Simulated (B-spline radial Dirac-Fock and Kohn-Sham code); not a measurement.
## Radiative decay of the 2s hole in Hs⁶⁺

System: hassium as Hs⁶⁺, configuration [Rn] 5f14 6d2 (predicted ground configuration).

Input file task.json (cfg lists n, l and occupation; rrms is the nuclear radius in fm):

```json
{"items": [{
  "Z": 108,
  "q": 6,
  "cfg": [[1, 0, 2], [2, 0, 2], [2, 1, 6], [3, 0, 2], [3, 1, 6], [3, 2, 10], [4, 0, 2], [4, 1, 6], [4, 2, 10], [4, 3, 14], [5, 0, 2], [5, 1, 6], [5, 2, 10], [5, 3, 14], [6, 0, 2], [6, 1, 6], [6, 2, 2]],
  "A": 269,
  "rrms": 5.9666,
  "do": ["binding", "quiet", "decay"],
  "holes": ["K", "L1", "L2", "L3", "M1", "M2", "M3", "M4", "M5", "N1", "N2", "N3", "N4", "N5", "N6", "N7"]
}]}
```

Command: `python xray_run.py task.json out`

Method: a relativistic independent-particle model: LDA orbitals of the hole state, radiative multipoles to third order, Auger rates from the Coulomb interaction with a continuum orbital, Dirac-Fock energies. Computed with a radial atomic solver.

| line | multipole | energy (eV) | width (meV) | share (%) |
| --- | --- | --- | --- | --- |
| L1-L3 | E1 | 9775.2 | 815 | 14.0 |
| Lβ4 | E1 | 25960.7 | 2190 | 37.5 |
| Lβ3 | E1 | 28065.3 | 1050 | 18.0 |
| L1-M4 | E2 | 28811.3 | 141 | 2.42 |
| L1-M5 | E2 | 29183.9 | 207 | 3.54 |
| Lγ2 | E1 | 32367.0 | 613 | 10.5 |
| Lγ3 | E1 | 32961.9 | 384 | 6.58 |
| L1-N4 | E2 | 33324.0 | 27.6 | 0.473 |
| L1-N5 | E2 | 33423.9 | 44.6 | 0.764 |
| L1-N6 | E3 | 33901.0 | 0.784 | 0.0134 |
| L1-N7 | E3 | 33929.2 | 0.929 | 0.0159 |
| L1-O2 | E1 | 34206.2 | 173 | 2.97 |
| Lγ4 | E1 | 34368.4 | 113 | 1.93 |
| L1-O4 | E2 | 34519.7 | 6.21 | 0.106 |
| L1-O5 | E2 | 34543.5 | 10.2 | 0.174 |
| L1-P2 | E1 | 34695.7 | 36.5 | 0.626 |
| L1-P3 | E1 | 34729.5 | 22.5 | 0.385 |

The listed lines hold 100.0 % of the radiative rate. The radiative width is 5.84 eV in the length form and 5.90 eV in the velocity form; the two differ because the transition energies are not eigenvalue differences of the potential that gave the orbitals.
